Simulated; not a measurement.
Fr11+, configuration [Xe] 4f14 5d8.

Method: Dirac Kohn-Sham, LB94 model potential, spin-unpolarised, spherical densities, finite nucleus; open shells fill j = l - 1/2 first; Fermi nuclear charge, rms radius 5.6951 fm; computed with a radial shooting solver on a logarithmic mesh with Libxc functionals.

Energy parts (eV):
kinetic: 788815.40
electron-nucleus: -1675705.81
Hartree: 237694.74
(The LB94 potential has no energy functional, so no total or exchange-correlation energy is given.)

Orbitals (lengths in bohr, moments of r in powers of bohr; <r^-3> diverges for s and p1/2):
orbital  occ.  eigenvalue (eV)   <1/r>       <r^4>  <r^-3>  small-component weight
1s1/2       2        -101599.5   111.4   2.613e-07       -                1.12e-01
2s1/2       2        -18738.70   27.86  0.00003638       -                2.61e-02
2p1/2       2        -18069.04   27.87  0.00002106       -                2.63e-02
2p3/2       4        -15138.52   21.40  0.00003665   29040                2.27e-02
3s1/2       2        -4765.735   10.18    0.001300       -                8.88e-03
3p1/2       2        -4455.695   10.11    0.001111       -                8.86e-03
3p3/2       4        -3791.286   8.412    0.001663    7026                7.80e-03
3d3/2       4        -3281.434   8.319    0.001070    1245                7.70e-03
3d5/2       6        -3142.726   7.958    0.001204   986.9                7.43e-03
4s1/2       2        -1289.068   4.338     0.02751       -                3.13e-03
4p1/2       2        -1151.249   4.239     0.02837       -                3.04e-03
4p3/2       4        -984.0114   3.650     0.04123    1777                2.63e-03
4d3/2       4        -758.8189   3.471     0.04491   292.6                2.44e-03
4d5/2       6        -727.5608   3.344     0.04995   225.9                2.33e-03
4f5/2       6        -433.3241   3.062     0.05961   53.77                2.00e-03
4f7/2       8        -425.5512   3.014     0.06285   50.65                1.96e-03
5s1/2       2        -397.3796   1.913      0.5253       -                9.77e-04
5p1/2       2        -345.7037   1.806      0.6436       -                8.93e-04
5p3/2       4        -307.4214   1.588      0.9318   404.5                7.55e-04
5d3/2       4        -230.6891   1.382       1.556   54.77                5.95e-04
5d5/2       4        -224.9165   1.339       1.713   41.99                5.67e-04
6s1/2       0        -179.0052  0.9320       7.336       -                3.30e-04
6p1/2       0        -160.3495  0.8759       9.426       -                3.02e-04
6p3/2       0        -149.1880  0.8079       12.36   123.1                2.75e-04

The highest occupied level is 5d5/2 at -224.92 eV. For comparison, the ionisation energy in NIST's Atomic Spectra Database is 222 eV (theoretical). In exact Kohn-Sham theory the highest level is minus the ionisation energy, but local and semilocal functionals leave it too shallow, through self-interaction and a potential that decays too fast; potentials with the right tail come closer. Summed over all electrons, <r^2> = 20.35 bohr^2, which gives a Langevin (diamagnetic) susceptibility term of -16.1 x 10^-6 cm^3/mol. The density falls to 0.001 e/bohr^3 at r = 2.25 bohr. The electron density at the nucleus is 4.089e+06 e/bohr^3.

Beside tabulated values, note that spin-unpolarised runs miss the spin-polarisation part of the exchange energy of open shells.

The run behind this needed 0.26 s on one thread (processor not recorded).
